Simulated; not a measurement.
Reactions of `[SiH3]I`.

Program: an electronic-structure code. Geometries: PBE0-D4/def2-TZVP. ΔE: electronic, gas phase. CCSD(T)/CBS adds triple-zeta CCSD(T) − MP2 to the extrapolated MP2 energy (def2 sets, frozen cores). This one scheme is used for every species. Functionals use def2-TZVPP. Elements past krypton have def2 core potentials. For As, I, Te outer-core shells are correlated without core-valence functions, which leaves a few kJ/mol of doubt a bond. Scalar relativity is left out up to krypton. Each species was taken in one conformer, which may not be the lowest.

```json
{"reaction": "`[SiH3]I` + `CB(O)CO` → `CB(O)[SiH2]I` + CH₃OH", "PBE0-D4 (kJ/mol)": "6", "CCSD/CBS(def2) (kJ/mol)": "12"}
{"reaction": "`[SiH3]I` + `[OH][AlH][Cl]` → `[OH][Al]([SiH3])[Cl]` + HI", "PBE0-D4 (kJ/mol)": "65", "CCSD/CBS(def2) (kJ/mol)": "77"}
{"reaction": "`[SiH3]I` + `[NH2][Zn][OH]` → `[NH2][Zn][O][SiH3]` + HI", "PBE0-D4 (kJ/mol)": "-16", "CCSD/CBS(def2) (kJ/mol)": "-26"}
{"reaction": "`[SiH3]I` + `COBF` → `FBOC[SiH3]` + HI", "PBE0-D4 (kJ/mol)": "103", "CCSD/CBS(def2) (kJ/mol)": "104"}
{"reaction": "`[SiH3]I` + `ClC[TeH]` → `[SiH3][Te]CCl` + HI", "PBE0-D4 (kJ/mol)": "22", "CCSD/CBS(def2) (kJ/mol)": "27"}
{"reaction": "`[SiH3]I` + `N[AsH2]` → `[SiH3]N[AsH2]` + HI", "PBE0-D4 (kJ/mol)": "35", "CCSD/CBS(def2) (kJ/mol)": "29"}
{"reaction": "`[SiH3]I` + `C[O][Zn][O][SiH3]` → `[SiH3][O][Zn][O][SiH3]` + `CI`", "PBE0-D4 (kJ/mol)": "-71", "CCSD/CBS(def2) (kJ/mol)": "-89"}
```

(1) Give the CCSD(T)/CBS values in the same order. (Best estimate.)

Largest T1 diagnostic: 0.017, for `[NH2][Zn][OH]`.

## Answers

(1) Computed: 10, 76, -24, 103, 25, 30, -89 kJ/mol.

Wall-clock times of runs on species here (2 to 12 atoms): PBE0-D4/def2-TZVPP single point (18 runs), 0.35 to 4.8 s each on 2 to 4 threads, plus one NVIDIA H100 GPU for 2 of the runs; PBE0-D4/def2-TZVP vibrational analysis (15 runs), 3.6 s to 2.7 min each on 2 to 4 threads, plus one NVIDIA H100 GPU for 2 of the runs. They ran on various AMD EPYC, Arm Neoverse and Intel Xeon processors (where recorded). Some hosts and some GPUs were shared with other jobs. The program was a development build.
